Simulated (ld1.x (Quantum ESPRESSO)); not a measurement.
**Pseudopotential generation for Th (Z = 90): TM semilocal, LDA (PZ), scalar-relativistic.**

```json
{"Element": "thorium (Th)", "Generator": "ld1.x (Quantum ESPRESSO) 7.5", "Type": "norm-conserving Troullier–Martins (semilocal form)", "Functional": "LDA (PZ)", "Relativity": "scalar-relativistic", "Frozen core": "[Xe] 4f14 5d10 6s2", "Valence charge": "10", "Reference configuration": "5f0 6p6 6d2.5 7s1.5 7p0", "Partial waves": "7s (bound): rc 3.40 bohr; 6d (bound): rc 2.35 bohr; 5f (bound, empty): rc 1.55 bohr; 6p (bound): rc 2.05 bohr", "Local potential": "the p channel", "Core correction": "Bessel-smoothed model core, default radius (core density twice the valence density)"}
```

All-electron outer shells of the reference configuration (LDA (PZ), scalar-relativistic, ld1.x):

```csv
shell,level (eV),outermost node (bohr),outermost maximum (bohr)
5d,-90.43,0.44,0.84
6s,-45.64,0.81,1.40
6p,-23.00,0.92,1.67
7s,-4.39,1.82,3.53
5f,-3.50,0.46,1.15
6d,-2.92,1.13,2.46
7p,-1.26,2.28,4.95
```

Calculated quality:

* Cutoffs needed: 40 Ry and 50 Ry (the cutoffs (Ry, on a coarse ladder) from which the occupation-weighted sum of valence levels, in a spherical-Bessel basis at the reference potential, stays within 10 and 1 mRy of its value at 400 Ry) The cutoffs count occupied waves only; the empty 5f level needs 80 Ry at the loose tolerance.
* Ghost test: no extra level below or beside the all-electron valence levels (s, d, f, p tested); the semilocal form is local in each channel, so this says nothing of the separable form that plane-wave codes build from it (spherical-Bessel basis up to 400 Ry, 20 bohr box)
* Configuration tests: 2 of 9 tests not solved or not reliable; not counted: 5f0 6p6 6d2 7s1 7p1 (pseudo-atom not self-consistent, printed error -556 eV); 5f0 6p6 6d2 7s0 7p2 (pseudo-atom not self-consistent, printed error -582 eV)

Generation and tests took about 5.1 s on one core of a shared server CPU.
